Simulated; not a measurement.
All-electron atom: the fermium ion Fm21+ in [Xe] 4f14 5d10 6s1.

Calculated with a radial shooting solver on a logarithmic mesh with Libxc functionals: Dirac Kohn-Sham, exchange-only PBE, spin-unpolarised, spherical densities, finite nucleus; Fermi nuclear charge, rms radius 5.89 fm (estimated from 0.836 A^(1/3) + 0.57 fm).

Energy parts (eV):
part                   energy
total              -945095.39
kinetic            1217633.67
electron-nucleus  -2456701.49
Hartree             308553.48
exchange            -14581.05

Orbitals (lengths in bohr, moments of r in powers of bohr; r(max) is where P^2 peaks):
orbital  occ.  eigenvalue (eV)      <r>    r(max)       <r^4>  small-component weight
1s1/2       2        -142623.2  0.01201  0.006922   1.242e-07                1.55e-01
2s1/2       2        -27911.91  0.04948   0.04254  0.00001609                3.72e-02
2p1/2       2        -27051.68  0.03950   0.02952   8.906e-06                3.75e-02
2p3/2       4        -21205.86  0.05089   0.03955  0.00001968                3.05e-02
3s1/2       2        -7588.555   0.1294    0.1207   0.0005707                1.29e-02
3p1/2       2        -7185.683   0.1208    0.1110   0.0004744                1.29e-02
3p3/2       4        -5808.969   0.1411    0.1307   0.0008422                1.09e-02
3d3/2       4        -5173.930   0.1211   0.09983   0.0005211                1.07e-02
3d5/2       6        -4909.434   0.1269    0.1049   0.0006101                1.03e-02
4s1/2       2        -2371.075   0.2787    0.2673     0.01103                4.87e-03
4p1/2       2        -2182.949   0.2754    0.2623     0.01095                4.78e-03
4p3/2       4        -1807.126   0.3138    0.2994     0.01813                3.98e-03
4d3/2       4        -1509.819   0.3072    0.2858     0.01801                3.77e-03
4d5/2       6        -1442.869   0.3181    0.2960     0.02054                3.58e-03
4f5/2       6        -1052.208   0.2998    0.2464     0.01866                3.25e-03
4f7/2       8        -1033.462   0.3050    0.2507     0.01984                3.17e-03
5s1/2       2        -894.2267   0.5564    0.5396      0.1644                1.77e-03
5p1/2       2        -814.7274   0.5696    0.5490      0.1840                1.68e-03
5p3/2       4        -710.2532   0.6387    0.6177      0.2877                1.41e-03
5d3/2       4        -590.0160   0.6760    0.6448      0.3749                1.24e-03
5d5/2       6        -572.8799   0.6955    0.6642      0.4182                1.19e-03
6s1/2       1        -446.0144    1.014     1.011       1.727                7.26e-04
6p1/2       0        -412.5664    1.054     1.050       2.031                6.82e-04
6p3/2       0        -376.4714    1.153     1.159       2.884                6.03e-04
7s1/2       0        -271.9652    1.614     1.686       10.90                4.01e-04

The highest occupied level is 6s1/2 at -446.01 eV. For comparison, the ionisation energy in NIST's Atomic Spectra Database is 453 eV (theoretical). In exact Kohn-Sham theory the highest level is minus the ionisation energy, but local and semilocal functionals leave it too shallow, through self-interaction and a potential that decays too fast; potentials with the right tail come closer.

Beside tabulated values, note that spin-unpolarised runs miss the spin-polarisation part of the exchange energy of open shells.

Time and hardware: the run behind this took 0.18 s on one thread (processor not recorded).
